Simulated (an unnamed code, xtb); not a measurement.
Final energies of TiF(OH)3, multiplicity 1 in kcal/mol relative to the start "trigonal monopyramidal, O at the apex", each level at its own relaxed geometry (xtb for GFN2-xTB, else the unnamed code in def2-TZVP; the unnamed code runs restricted). A star marks a level that ends at another structure (bonds, symmetry or shape) than PBE0. An optimiser finds the nearest stationary point, so a lower structure may exist.

The structure taken as zero, at PBE0/def2-TZVP:

```xyz
8

Ti    -0.1502    -0.3477    -0.1791
O     -0.3108    -0.4785     1.5981
H     -0.8046     0.0287     2.2434
O      1.5750    -0.1543    -0.6121
H      2.3774    -0.1440    -0.0890
O     -1.0762     1.0681    -0.7617
H     -0.8255     1.8448    -1.2633
F     -0.7851    -1.8172    -0.9363
```
Charge 0, spin multiplicity 1.

```tsv
start	ends at PBE0 as	GFN2-xTB	PBE	PBE0
trigonal monopyramidal, O at the apex	same bonds, tetrahedral (C3)	0.0	0.0	0.0
seesaw, trans F/O	same bonds, tetrahedral (C1); against the zero: another conformation, F–Ti–O–H torsions 17/101/125° against 117°	0.0*	0.6	0.6
```

* seesaw, trans F/O, GFN2-xTB: same bonds, tetrahedral (C3); against PBE0: O–Ti 1.71 against 1.79 Å; sorted bond angles differing by up to 9°; F–Ti–O–H torsions 100/101° against 17/101/125°.
